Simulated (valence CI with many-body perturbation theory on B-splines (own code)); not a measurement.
## Fr55+: key properties

Level of theory: relativistic CI+MBPT: four valence electrons over a frozen Dirac-Fock core [Ar] 3d10, a basis of 9 s, 9 p, 8 d, 6 f, 3 g, 1 h functions for each j, with the one-electron correlation potential Σ1 (screened to all orders), the two-electron term Σ2, the three-electron term Σ3, Breit, model QED; selected single and double excitations, second order for the rest, scaled by the run's own slope (own B-spline code, finite nucleus).

No measured spectrum was set against this ion. As an estimate, large intervals hold to a few tenths of a per cent, small ones and those within an open d or f shell to about a per cent.

Levels are named by their leading jj configuration (3d3/2^4 stands for four electrons in 3d with j = 3/2), which in mixed levels can hold well under half, so a name can repeat and another be missing.

Rates and lifetimes use the calculated energies. Strong lines usually hold to 10 to 20 %, long lifetimes can be off by a factor of two.

(1) What is the ground level?

(2) Where does the other parity begin?

(3) How well does LS coupling describe the low levels?

(4) What are the static dipole polarisabilities of the lowest levels?

(5) What is the ionisation energy?

(6) Name the longest-lived excited levels whose lifetime is computed, and their main decay.

Results:

(1) (4s^2 4p1/2^2) J=0, composition 68 % 4s²4p² ³P + 31 % 4s²4p² ¹S.

(2) At (4s 4p1/2^2 4p3/2) J=2, 355.89 eV.

(3) Among the lowest 20 levels the leading LS term, summed over configurations, holds 59 % on average. For single configurations the figures are 58 % in LS and 97 % in jj coupling. Terms mix most in the J = 2 level at 561.91 eV, where the leading one holds 30 %.

(4) (4s^2 4p1/2^2) J=0 0.0113 bohr³, of which the core gives 0.000922.

(5) 3558.5 eV; NIST lists 3556 ± 5 eV (theoretical).

(6) (4s^2 4p1/2 4p3/2) J=2 at 229.56 eV lives 213 ns, mostly by E2 to (4s^2 4p1/2^2) J=0; (4s^2 4p1/2 4p3/2) J=1 at 224.19 eV lives 14.3 ns, mostly by M1 to (4s^2 4p1/2^2) J=0; (4s^2 4p3/2 4d5/2) J=4 at 703.25 eV lives 9.64 ns, mostly by M1 to (4s^2 4p1/2 4d5/2) J=3.

The run behind this needed 41 s on one thread of Arm Neoverse V2. The host was shared with other jobs.
